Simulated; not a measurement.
The numbers below are computed, except where a source is named.
Correlation energies from several functionals, in hartree. Species: Ne [Ne]; Ag+ [Kr] 4d10. Level of theory: non-relativistic Kohn-Sham, PBE, spin-polarised, spherical densities, point nucleus (a radial shooting solver on a logarithmic mesh with Libxc functionals). Every spin shell is full or empty, so the densities are truly spherical. Functionals are evaluated on that one density, not self-consistently.

functional	Ne	Ag+
PW92	-0.74030	-4.4112
VWN5	-0.74387	-4.4307
Chachiyo	-0.72476	-4.3520
P86	-0.38520	-2.7783
PW91	-0.37838	-2.6538
AM05	-0.66533	-4.1064
OP (B88)	-0.37738	-2.2817
revTPSS	-0.36123	-2.4879
SCAN	-0.34404	-2.4497
r2SCAN	-0.34622	-2.4629
B95	-0.38777	-2.9810
Tao-Mo	-0.31120	-2.3718

Run times: of two timed runs behind this, the shorter needed 0.17 s of wall time and the longer 0.31 s, on one thread (processor not recorded).
